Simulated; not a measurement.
Calculated with an electronic-structure code (gas phase, PBE0-D4/def2-TZVP geometries, no zero-point term in ΔE). CCSD(T)/CBS is the MP2 limit (def2-TZVPP, def2-QZVPP) plus CCSD(T) − MP2 in def2-TZVPP, frozen cores. This one scheme is used for every species. Functionals use def2-TZVPP. Each species was taken in one conformer, which may not be the lowest.

`[BH2][AlH][CH3]` + `CNCN` → `BN(C)CN` + `[CH3][AlH2]`  (cleavage of the B–Al bond)

```json
{"species": "`[BH2][AlH][CH3]`", "B2PLYP energy (Eh)": "-308.77838"}
{"species": "`CNCN`", "B2PLYP energy (Eh)": "-190.42624"}
{"species": "`BN(C)CN`", "B2PLYP energy (Eh)": "-215.89090"}
{"species": "`[CH3][AlH2]`", "B2PLYP energy (Eh)": "-283.38668"}
```

Work out ΔE.

ΔE = (-215.89090) + (-283.38668) − (-308.77838) − (-190.42624) = -0.07296 Eh = -45.8 kcal/mol. CCSD(T)/CBS gives -44.9 kcal/mol.

Largest T1 diagnostic among the species: 0.012.

In def2-TZVPP, CCSD(T) changes the Hartree–Fock value by −3.7 kcal/mol (the triples alone add −1.0 kcal/mol) and MP2 changes it by −6.0 kcal/mol. The D4 term adds −1.2 kcal/mol with B3LYP and −0.6 kcal/mol with PBE0; it sums over pairs of atoms, weighted by their polarisabilities, and B3LYP, whose exchange is more repulsive, gets the larger term.

B3LYP here is the variant with VWN-RPA as its local correlation; programs differ in this.

Wall-clock times of runs on species here (7 to 14 atoms): PBE0-D4/def2-TZVPP single point (4 runs), 1.2 to 3.7 s each on 2 to 4 threads; CCSD(T)/def2-QZVPP single point, 6.2 min on 2 threads. They ran on AMD EPYC 9R45 or Arm Neoverse V1 (where recorded). Some hosts were shared with other jobs. The program was a development build.
